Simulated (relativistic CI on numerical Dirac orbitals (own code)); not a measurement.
**Sensitivity of the levels of Lr XL to α and to the nuclear radius**

These numbers are calculated, not measured: Dirac-Coulomb-Breit CI, orbitals from a KLI potential per configuration, derivatives by finite differences, unscaled Slater integrals, QED left out (own radial code, finite nucleus).

Configurations in the expansion (outside the closed core [Kr] 4d10 4f14): 5s²5p², 5s5p³, 5s²5p5d, 5p⁴, 5s²5d², 5s²5p5f, 5s5p²5d, 5s5p²5f. Levels of other configurations are missing.

With x = (α/α₀)² − 1 an excitation energy changes as ω = ω₀ + qx; K = 2q/ω₀ is the relative enhancement. Terms are leading LS components, so labels can repeat. The field-shift factor is F = δν/δ⟨r²⟩ for the transition from the lowest level.

Lowest level 5s²5p² ³P0.

```csv
Level,ω₀ (cm⁻¹),q (cm⁻¹),F (GHz/fm²)
5s²5p² ³P1,1192229,1.92e+06,-2020
5s²5p² ¹D2,1218584,1.916e+06,-2020
5s5p³ ³P°2,1940234,2.136e+06,-12200
5s5p³ ³D°1,2037511,2.119e+06,-11800
5s²5p5d ³F°2,2329887,1.987e+06,-1940
5s²5p² ³P2,2432208,3.838e+06,-4090
5s²5p5d ³D°1,2445516,1.967e+06,-2230
5s²5p² ¹S0,2491268,3.839e+06,-4090
5s²5p5d ³P°2,2609361,2.228e+06,-2120
5s²5p5d ³F°3,2611547,2.224e+06,-1950
5s5p²5d ³D1,3078724,2.214e+06,-12200
5s5p²5d ³D2,3102263,2.214e+06,-12200
5s5p³ ³D°2,3104148,4.018e+06,-14000
5s5p³ ³D°3,3165937,4.031e+06,-14000
5s5p³ ³P°0,3201538,4.027e+06,-13900
5s5p³ ³P°1,3257242,4.041e+06,-13900
5s5p³ ¹D°2,3264582,4.012e+06,-13600
5s5p³ ³S°1,3272078,4.016e+06,-14000
5s5p²5d ³D3,3339483,2.443e+06,-12100
5s5p²5d ³F2,3388753,2.439e+06,-12200
5s²5p5d ³D°2,3625453,3.896e+06,-4380
5s²5p5d ³P°0,3638352,3.897e+06,-4180
5s²5p5d ³F°3,3639166,3.893e+06,-3960
```

At this charge energies of transitions that change n are usually good to better than 1 %, and those within a shell (Δn = 0) to a few per cent.

(1) Which transition from the lowest level has the largest |K|?

## Answers

(1) 5s²5p² ³P1 at 1192229 cm⁻¹, K = 3.22.
